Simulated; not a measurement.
Reaction (substitution at a C–N bond): `CC[N](C)[AlH2]` + `CC[SiH2]S` → `CC[SiH2]SC` + `CC[NH][AlH2]`

Calculated with an electronic-structure code (gas phase, PBE0-D4/def2-TZVP geometries, no zero-point term in ΔE). CCSD(T)/CBS adds triple-zeta CCSD(T) − MP2 to the extrapolated MP2 energy (def2 sets, frozen cores). One conformer a species, not always the lowest.

```tsv
species	HF/CBS(def2) energy (Eh)
`CC[N](C)[AlH2]`	-415.89055
`CC[SiH2]S`	-766.97498
`CC[SiH2]SC`	-806.01877
`CC[NH][AlH2]`	-376.85609
```

Task: Work out ΔE.

Result: ΔE = (-806.01877) + (-376.85609) − (-415.89055) − (-766.97498) = -0.00933 Eh = -5.9 kcal/mol. CCSD(T)/CBS gives -5.3 kcal/mol.

Largest T1 diagnostic among the species: 0.012.

In def2-TZVPP, CCSD(T) changes the Hartree–Fock value by +1.4 kcal/mol (the triples alone add +0.0 kcal/mol) and MP2 changes it by +0.8 kcal/mol.

Wall times of runs on species here: CCSD(T)/def2-TZVPP single point (4 runs), 6.5 s to 10 min each. They ran on 2 to 4 threads of various AMD EPYC, Arm Neoverse and Intel Xeon processors (where recorded), plus one NVIDIA H100 GPU for one of the runs. Some shared hosts and GPUs; development build.
